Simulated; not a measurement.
Reactions of CH₇BO₂Si, SMILES `CO[SiH2]BO`.

Program: an electronic-structure code. Geometries: PBE0-D4/def2-TZVP. ΔE: electronic, gas phase. CCSD(T)/CBS adds triple-zeta CCSD(T) − MP2 to the extrapolated MP2 energy (def2 sets, frozen cores). This one scheme is used for every species. DFT in def2-TZVPP. Elements past krypton have def2 core potentials. For Ge, In outer-core shells are correlated without core-valence functions, which leaves a few kJ/mol of doubt a bond. Scalar relativity is left out up to krypton. One conformer a species, not always the lowest. Close contacts that the SMILES don't draw, and that count in the energies: S···B 2.15 Å in `CBCS`.

```
                                                                        reaction  r2SCAN-D4 (kJ/mol)  MP2/CBS(def2) (kJ/mol)  PBE0-D4 (kJ/mol)  ωB97X-V (kJ/mol)  CCSD(T)/CBS(def2) (kJ/mol)
`CO[SiH2]BO` + `[CH3][In]([NH2])[CH]=O` → `O=C[SiH2]BO` + `C[O][In]([CH3])[NH2]`                  34                      29                33                34                          29
                                 `CO[SiH2]BO` + `CCCCF` → `CCCBO` + `CO[SiH2]CF`                 -29                     -33               -25               -26                         -28
                         `CO[SiH2]BO` + `BC[SiH2]S` → `CO[SiH2]S` + `BC[SiH2]BO`                  -2                       1                -2                 2                           1
                             `CO[SiH2]BO` + `C=C(C)F` → `C=C(F)BO` + `CO[SiH2]C`                 -70                     -75               -64               -66                         -71
                   `CO[SiH2]BO` + `CB(F)[SiH2]F` → `OB[SiH2][SiH2]F` + `COB(C)F`                 -93                     -83               -96               -85                         -86
                       `CO[SiH2]BO` + `C=CS[SiH3]` → `C=CSBO` + `CO[SiH2][SiH3]`                 -34                     -27               -35               -29                         -29
                                   `CO[SiH2]BO` + `CBCS` → `CBBO` + `CO[SiH2]CS`                  40                      38                41                30                          34
                                         `CO[SiH2]BO` + H–F → `CO[SiH2]F` + `BO`                -171                    -177              -157              -172                        -171
       `CO[SiH2]BO` + `C[O][GeH]([F])[S]C` → `CS[SiH2]BO` + `C[O][GeH]([F])[O]C`                  47                      47                46                46                          46
                         `CO[SiH2]BO` + `FB[SiH3]` → `OBB(F)[SiH3]` + `CO[SiH3]`                  16                      15                15                14                          15
```

Largest T1 diagnostic: 0.017, for `O=C[SiH2]BO`.

Wall-clock times of runs on species here (2 to 14 atoms): PBE0-D4/def2-TZVPP single point (31 runs), 0.15 to 7 s each on 2 to 4 threads, plus one NVIDIA H100 GPU for 3 of the runs; wB97X-V/def2-TZVPP single point (31 runs), 0.4 to 14 s each on 2 to 4 threads, plus one NVIDIA H100 GPU for 3 of the runs; PBE0-D4/def2-TZVP relaxation (31 runs), 0.76 s to 1.8 min each on 2 to 4 threads, plus one NVIDIA H100 GPU for 4 of the runs; PBE0-D4/def2-TZVP vibrational analysis (19 runs), 1.2 s to 3.7 min each on 2 to 4 threads, plus one NVIDIA H100 GPU for 2 of the runs. They ran on various AMD EPYC, Arm Neoverse and Intel Xeon processors (where recorded). Some hosts and some GPUs were shared, so the times are rough. The program was a development build.
